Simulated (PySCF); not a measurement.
# Electron correlation in Fm⁺ (fermium, charge +1)

[Rn] 5f11 7s2, one real determinant (an excited configuration). Computed with PySCF 2.14 in cc-pVDZ-X2C, with scalar relativity by spin-free X2C-1e. Frozen: [Xe] 4f14 5d10; 21 electrons correlated.

| level | correlation energy (mhartree) |
| --- | --- |
| CCSD | -689.40 |
| (T) | -20.31 |
| CCSD(T) | -709.71 |

Diagnostics: T1 = 0.010, D1 = 0.0389, largest double amplitude 0.100.

Problem. Is a single reference adequate?

Solution. Mostly. T1 lies below 0.03, but a double amplitude of this size points to a near-degeneracy that CCSD handles and MP2 describes poorly.

The reference is one real determinant that mixes LS terms of this configuration.
